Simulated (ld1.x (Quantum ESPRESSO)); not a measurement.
## Ac: RRKJ pseudisation with LDA (PZ), scalar-relativistic reference atom.

Ac (Z = 89), norm-conserving RRKJ (Kleinman–Bylander form), made with ld1.x (Quantum ESPRESSO) 7.5 (LDA (PZ), scalar-relativistic). Core [Xe] 4f14 5d10, reference 5f0 6s2 6p6 6d1 7s0 7p0 (charge +2). Waves: 6s (bound): rc 1.75 bohr; 6p (bound): rc 2.30 bohr; 6d (bound): rc 2.35 bohr; 5f (bound, empty): rc 2.25 bohr. Local part: the f channel. Core correction: Bessel-smoothed model core inside 1.10 bohr. rho0 = 0.01.

All-electron outer shells of the reference configuration (LDA (PZ), scalar-relativistic, ld1.x):

```tsv
shell	level (eV)	outermost node (bohr)	outermost maximum (bohr)
5p	-187.82	0.43	0.75
5d	-92.87	0.45	0.86
6s	-53.41	0.83	1.45
6p	-32.69	0.95	1.75
7s	-14.16	1.87	3.40
6d	-13.56	1.17	2.49
5f	-12.38	0.47	1.25
7p	-9.68	2.31	4.31
```

Problem. Does the generator finish with these settings?

Solution. Yes, a potential is produced.

Problem. Estimate the cutoffs (Ry, on a coarse ladder) from which the occupation-weighted sum of valence levels, in a spherical-Bessel basis at the reference potential, stays within 10 and 1 mRy of its value at 400 Ry.

Solution. 50 Ry and 60 Ry.

Problem. What does a ghost test show?

Solution. Ghost states, extra bound levels that the all-electron valence spectrum of the same l lacks: s at -139.5 eV, p at -32.8 eV. A true bound ghost makes a file unfit for plane-wave use. The logarithmic derivative shows an extra or strongly shifted pseudo pole above the reference energy (d near 0.84 Ry).

Problem. Which valence shell sets the plane-wave cutoff?

Solution. 6s: its level needs 55 Ry to come within 1 mRy, against 25 Ry for 6p.

No test is counted, since the test run did not reproduce the reference configuration.

Cost: the calculation behind this took 5.1 s on one thread (processor not recorded).
